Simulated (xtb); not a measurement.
ClCrO2 (SMILES [O]=[Cr](=[O])[Cl]), doublet, at a GFN2-xTB geometry (such geometries of metal compounds can be far from the true shape) (the multiplicity is a formal guess).

xtb was given this input:
```
$ xtb mol.xyz --gfn 1 --uhf 1 --json

# file mol.xyz
4

Cr     0.19490206    -0.26222232     0.20462893
O      1.63014103    -0.61831480    -0.22364150
O     -0.49160131    -0.91348286     1.41900166
Cl    -0.81093925     1.09104218    -0.85141033
```

### Question
What does this run give for the Mulliken partial charges in atom order, dipole moment, total energy?

### Answer

```
Item                                                           Result
-----------------------------  --------------------------------------
partial charges in atom order  Cr1 0.68, O2 -0.41, O3 -0.41, Cl4 0.14
dipole moment                                                  4.98 D
total energy                                              -15.4593 Eh
```
